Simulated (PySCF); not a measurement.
Correlation energy of Ac⁶⁶⁺ (actinium, charge +66)

[Ar] 3d5, high-spin 6S determinant. Computed with PySCF 2.14 in an uncontracted even-tempered set (17 s from 20 bohr⁻², ratio 2.5; 13 p from 26 bohr⁻², ratio 2.5; 7 d from 26 bohr⁻², ratio 2.5; 4 f from 96 bohr⁻², ratio 2.7; 3 g from 140 bohr⁻², ratio 2.7), with scalar relativity by spin-free X2C-1e. Frozen: [Ne]; 13 electrons correlated; the 27 highest virtual orbitals of each spin left out.

MP2 pair energies summed by pair of shells (mhartree):

```json
{"pair": "3p-3d", "energy": "-226.57", "share (%)": "43.7"}
{"pair": "3p-3p", "energy": "-127.69", "share (%)": "24.6"}
{"pair": "3d-3d", "energy": "-73.67", "share (%)": "14.2"}
{"pair": "3s-3p", "energy": "-48.65", "share (%)": "9.4"}
{"pair": "3s-3d", "energy": "-36.35", "share (%)": "7.0"}
{"pair": "3s-3s", "energy": "-6.03", "share (%)": "1.2"}
```

Total MP2 correlation energy: -518.95 mhartree.

At this charge the one-electron X2C treatment keeps the bare 1/r₁₂, with no two-electron picture change or Breit term. The effect here is smaller than on the frozen 1s shell; and a scalar Hamiltonian misses the large spin-orbit splitting of the p shells, which matters for ns² → np² pairs.

Spin-orbit coupling is strong in this species, so the high-spin LS determinant is a model state.
